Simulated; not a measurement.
CH2ClFOSi, SMILES `FC1(Cl)O[SiH2]1`. Total charge 0; spin multiplicity 1.

Z-matrix (Å, degrees):
```
C
Cl 1 1.759
O 1 1.395 2 114.1
F 1 1.344 2 108.8 3 126.4
Si 1 1.818 2 124.7 3 -71.4
H 5 1.476 1 121.7 2 -162.1
H 5 1.475 1 121.8 2 3.6
```

What are the harmonic wavenumbers in cm⁻¹ at PBE0-D4/def2-TZVP (finite differences of forces, unscaled)? (Estimate.)

The program gave: 184, 336, 368, 435, 492, 618, 633, 652, 765, 937, 953, 1075, 1221, 2269, 2295.

Is this a minimum?

Yes, all 15 modes are real.

Give the ideal-gas thermochemistry at 298.15 K and 1 bar (rigid rotor, harmonic oscillator; point group C1, symmetry number 1).

Zero-point energy 79.1 kJ/mol; H(298) − E = 95.5 kJ/mol; entropy 313.3 J/(mol·K), of which translation 167.8, rotation 112.5, vibration 33.0; G(298) − E = 2.1 kJ/mol.

And at 400, 500, 600, 800 and 1000 K?


```
T (K)  H − E (kJ/mol)  S (J/mol/K)  G − E (kJ/mol)
  400           105.2        340.9           -31.2
  500           116.0        365.0           -66.5
  600           127.7        386.4          -104.1
  800           153.2        423.0          -185.2
 1000           180.4        453.3          -272.9
```

Rotational constants (cm⁻¹)?

0.1783, 0.08334, 0.06705.

Wall-clock times of runs on this molecule (7 atoms): PBE0-D4/def2-TZVP relaxation, 35 s; PBE0-D4/def2-TZVP vibrational analysis, 1.9 min. They ran on 2 threads of Arm Neoverse V2. The hosts were shared, and the program was a development build.
